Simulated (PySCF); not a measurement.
Computed with B3LYP-D3(BJ)/def2-TZVP // BP86-D3(BJ)/def2-SVP (PySCF). Gas-phase values, no solvent. One relaxed conformer stands for a flexible species; it need not be the lowest. B3LYP has the VWN-RPA correlation part, as in Gaussian. 

Reference species: [Ti(CH3)2(SH)2] (neutral, multiplicity 1).

```json
{
  "LUMO": "-2.51 eV",
  "charge on the central atom (Mulliken)": "0.97 e"
}
```

Changed species: [Ti(SH)4] (4 of 4 CH3 replaced by SH; the reference has 2 of 4 CH3 replaced by SH).

**Question.** Give the shifts of the LUMO and charge on the central atom (Mulliken).

**Answer.** the LUMO drops by 0.66 eV, to -3.17 eV; the charge on the central atom (Mulliken) drops by 0.21 e, to 0.76 e.
